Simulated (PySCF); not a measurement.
**Oscillator strengths, rates and cross-sections**

Species: C6H13OP.
Bonds: C1–C2, C2–C3, C2–P4 (double), P4–C5, C5–C6, C6–C7, C7–O8. Hydrogens: H9, H10, H11 on C1; H12, H13, H14 on C3; H15, H16 on C5; H17, H18 on C6; H19, H20 on C7; H21 on O8.

Computed with TDDFT PBE0/def2-SVPD, vertical, gas phase, core orbitals frozen in the response (PySCF 2.14.0, density-fitted response routines). Isolated species at its PBE0-D3(BJ)/def2-SVP geometry (one conformer only). Torsions of this conformer, `[CH3:1][C:2]([CH3:3])=[P:4][CH2:5][CH2:6][CH2:7][OH:8]`: C2–P4–C5–C6 82°, P4–C5–C6–C7 70°, C5–C6–C7–O8 -55°, H–O8–C7–C6 -53°.

Computed singlets with f of 0.002 or more:

| state | ν̃ (cm⁻¹) | f |
| --- | --- | --- |
| S1 | 36750 | 0.027 |
| S2 | 40780 | 0.251 |
| S3 | 47000 | 0.0048 |
| S4 | 48710 | 0.017 |
| S5 | 50620 | 0.0068 |
| S6 | 51580 | 0.0063 |
| S7 | 52150 | 0.0074 |
| S8 | 53210 | 0.036 |
| S9 | 55480 | 0.0058 |
| S10 | 56280 | 0.011 |

Problem. Turn these into Einstein A coefficients, radiative lifetimes, transition dipoles and integrated cross-sections.

Solution. For one non-degenerate pair of states in vacuum, A = 0.6670 f ν̃² s⁻¹ with ν̃ in cm⁻¹, τ = 1/A, |μ|² = 3f / (2ΔE) in atomic units, and the integrated cross-section is ∫σ dE = 109.76 f Mb·eV.

```tsv
state	A (s⁻¹)	τ	|μ| (D)	∫σ dE (Mb·eV)
S1	2.5×10⁷	41 ns	1.26	3
S2	2.8×10⁸	3.6 ns	3.62	28
S3	7.1×10⁶	140 ns	0.47	0.53
S4	2.7×10⁷	37 ns	0.87	1.9
S5	1.2×10⁷	86 ns	0.53	0.74
S6	1.1×10⁷	90 ns	0.51	0.69
S7	1.3×10⁷	74 ns	0.55	0.82
S8	6.8×10⁷	15 ns	1.20	3.9
S9	1.2×10⁷	84 ns	0.47	0.64
S10	2.4×10⁷	42 ns	0.66	1.3
```

Leading configurations: S1 H-1→L (84%); S2 H→L (80%); S3 H→L+1 (94%); S4 H-2→L (82%); S5 H→L+2 (66%); S6 H-3→L (69%); S7 H-1→L+1 (90%); S8 H→L+3 (83%); S9 H→L+4 (78%); S10 H→L+5 (86%) (H = HOMO, L = LUMO).

These lifetimes count emission to the ground state at the vertical energy alone; relaxation of the geometry and all other decay channels are left out.

Problem. By what factor does the largest A in the list exceed the smallest?

Solution. S2 has 39 times the rate of S3.

Problem. Suppose S1 emitted 0.3 eV lower with the same transition dipole. How would A change?

Solution. At fixed |μ|, A goes as the cube of the energy: (4.26/4.56)³ = 0.82, which makes τ about 50 ns.

Problem. What is the integrated cross-section of all computed states together?

Solution. Σf = 0.374 over S1 to S10, so 109.76 × Σf ≈ 41.1 Mb·eV.

All these states lie below the vertical ionisation energy of 8.17 eV (ΔSCF).

The TDDFT PBE0/def2-SVPD run behind this (21 atoms in its input) took 4.6 min of wall time on one thread of Intel Xeon Platinum 8375C, with a peak memory of 1.2 GiB. The host was shared with other jobs, which can slow a run.
